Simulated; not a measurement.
Reactions of `[BH2][Zn][OH]`.

Isolated molecules relaxed with PBE0-D4/def2-TZVP; ΔE leaves out vibrations. CCSD(T)/CBS is the MP2 limit (def2-TZVPP, def2-QZVPP) plus CCSD(T) − MP2 in def2-TZVPP, frozen cores. This one scheme is used for every species. Double bonds are as drawn, so ΔE can hold a change between cis and trans. Functionals use def2-TZVPP. For Br, Ga outer-core shells are correlated without core-valence functions, which leaves a few kJ/mol of doubt a bond. Scalar relativity is left out up to krypton. Each species was taken in one conformer, which may not be the lowest.

| reaction | ωB97M-V (eV) |
| --- | --- |
| `[BH2][Zn][OH]` + `COCS` → `BCOC` + `[OH][Zn][SH]` | -1.46 |
| `[BH2][Zn][OH]` + `C[B-]1(O)OC(C(F)(F)F)=CC(C(F)(F)F)=[O+]1` → `[OH][Zn-]1[O]C(C(F)(F)F)=CC(C(F)(F)F)=[O+]1` + `BB(C)O` | 0.14 |
| `[BH2][Zn][OH]` + `N#[C][GaH][F]` → `[BH2][Zn][F]` + `N#[C][GaH][OH]` | -0.19 |
| `[BH2][Zn][OH]` + `C[Si](N)(O)Br` → `[BH2][Zn][NH2]` + `C[Si](O)(O)Br` | -0.16 |
| `[BH2][Zn][OH]` + `O=C[SiH2]O[SiH3]` → `[OH][Zn][O][SiH3]` + `B[SiH2]C=O` | 0.82 |
| `[BH2][Zn][OH]` + `N/C=C(\N)F` → `B/C=C(/N)F` + `[NH2][Zn][OH]` | -1.54 |
| `[BH2][Zn][OH]` + `COB(C)OC` → `C[O][Zn][OH]` + `BB(C)OC` | 1.44 |
| `[BH2][Zn][OH]` + `CC[Si]1(F)C=N1` → `[BH2][Zn][CH2]C` + `O[Si]1(F)C=N1` | 0.00 |
| `[BH2][Zn][OH]` + `OC(F)[SiH3]` → `[BH2][Zn][SiH3]` + `OC(O)F` | 0.27 |
| `[BH2][Zn][OH]` + `CCOC` → `C[BH][Zn][OH]` + ethanol | -0.90 |

Problem. Give the CCSD(T)/CBS values in the same order. (Best estimate.)

Solution. Computed: -1.50, -0.04, -0.23, -0.14, 0.68, -1.56, 1.31, 0.00, 0.37, -0.90 eV.

Largest T1 diagnostic: 0.017, for `C[O][Zn][OH]`.

Wall-clock times of runs on species here (5 to 21 atoms): PBE0-D4/def2-TZVPP single point (31 runs), 1.4 to 7 s each on 2 to 11 threads, plus one NVIDIA H100 GPU for 3 of the runs; PBE0-D4/def2-TZVP vibrational analysis (22 runs), 37 s to 5.2 min each on 2 to 4 threads, plus one NVIDIA H100 GPU for one of the runs. They ran on various AMD EPYC, Arm Neoverse and Intel Xeon processors (where recorded). Some hosts and some GPUs were shared, so the times are rough. The program was a development build.
